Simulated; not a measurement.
HBO, SMILES `B=O` (charge 0, multiplicity 1).

Z-matrix (Å, degrees):
```
B
O 1 1.1990
H 1 1.1680 2 180.00
```
Charge 0, multiplicity 1.

Frozen-core energies in 6-31g from the program at a geometry from B3LYP-D3(BJ)/def2-TZVP; the HF reference has <S^2> = 0.00 and the T1 diagnostic is 0.024.

```
level     energy (Ha)  difference from CCSDTQ (mHa)
--------  -----------  ----------------------------
HF         -100.11848                        201.26
MP2        -100.31113                          8.61
CCSD       -100.31198                          7.76
CCSD(T)    -100.31861                          1.12
CCSDT      -100.31919                          0.54
CCSDT(Q)   -100.31989                         -0.15
CCSDTQ     -100.31974                          0.00
```
